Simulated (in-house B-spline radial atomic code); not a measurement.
The outermost shell (largest non-relativistic mean radius) with and without relativity; Dirac values are averaged over j. Computed with a B-spline radial code for spherical atoms: non-relativistic Hartree-Fock and Dirac-Hartree-Fock, averages of the configuration (point nuclei without relativity, finite nuclei with it).

For ions that NIST doesn't list, the configuration is carried over from the isoelectronic series.

```tsv
ion	configuration	outermost shell	radius non-relativistic (bohr)	radius Dirac (bohr)	radius change (%)	level non-relativistic (eV)	level Dirac (eV)	spin-orbit splitting (eV)
Se4+	[Ar] 3d10 4s2	4s	1.6448	1.621	-1.448	-64.852	-65.824	-
Tm4+	[Xe] 4f11	5p	1.4125	1.3697	-3.0322	-77.686	-80.051	7.1703
Pu4+	[Rn] 5f4	?	?	?	?	?	?	?
Cm4+	[Rn] 5f6	?	?	?	?	?	?	?
Rg4+	[Rn] 5f14 6d5 7s2	7s	2.5769	2.1188	-17.78	-41.967	-52.383	-
```

(1) Fill in the row of Pu4+.

(2) Fill in the row of Cm4+.

## Answers

(1) outermost shell: 6p; radius non-relativistic (bohr): 1.7464; radius Dirac (bohr): 1.6568; radius change (%): -5.1298; level non-relativistic (eV): -64.112; level Dirac (eV): -67.832; spin-orbit splitting (eV): 12.378.

(2) outermost shell: 6p; radius non-relativistic (bohr): 1.6942; radius Dirac (bohr): 1.5968; radius change (%): -5.7486; level non-relativistic (eV): -66.177; level Dirac (eV): -70.741; spin-orbit splitting (eV): 14.204.

Time and hardware: 10 timed runs behind this took 0.04 to 2.2 s of wall time each (median 0.72 s), on one thread (processor not recorded).
